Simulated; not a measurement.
Consider the ligand exchange at the Si–N bond: `CN[SiH](O)Br` + `O[SiH3]` → `O[SiH](Br)O[SiH3]` + CH₃NH₂.

Program: an electronic-structure code. Geometries: PBE0-D4/def2-TZVP. ΔE: electronic, gas phase. CCSD(T)/CBS is the MP2 limit (def2-TZVPP, def2-QZVPP) plus CCSD(T) − MP2 in def2-TZVPP, frozen cores. Functionals use def2-TZVPP. For Br outer-core shells are correlated without core-valence functions, which leaves a few kJ/mol of doubt a bond. Scalar relativity is left out up to krypton. Each species was taken in one conformer, which may not be the lowest.

```csv
species,PBE-D4 energy (Eh)
`CN[SiH](O)Br`,-3034.81741
`O[SiH3]`,-366.95854
`O[SiH](Br)O[SiH3]`,-3306.02792
CH₃NH₂,-95.76915
```

Q: Work out ΔE.

A: ΔE = (-3306.02792) + (-95.76915) − (-3034.81741) − (-366.95854) = -0.02112 Eh = -55.5 kJ/mol. CCSD(T)/CBS gives -63.0 kJ/mol.

Largest T1 diagnostic among the species: 0.011.

From PBE to PBE0 (25 % exact exchange), in def2-TZVPP and without D4, ΔE moves by −3.3 kJ/mol. In def2-TZVPP, CCSD(T) changes the Hartree–Fock value by +13.0 kJ/mol (the triples alone add +1.8 kJ/mol) and MP2 changes it by +14.8 kJ/mol.

Wall-clock times of runs on species here (6 to 11 atoms): PBE-D4/def2-TZVPP single point (4 runs), 1.1 to 4.6 s each; PBE0-D4/def2-TZVP vibrational analysis (3 runs), 22 s to 3 min each. They ran on 2 to 4 threads of AMD EPYC 7B13 or AMD EPYC 7R13 (where recorded). Some hosts were shared, and the program was a development build.
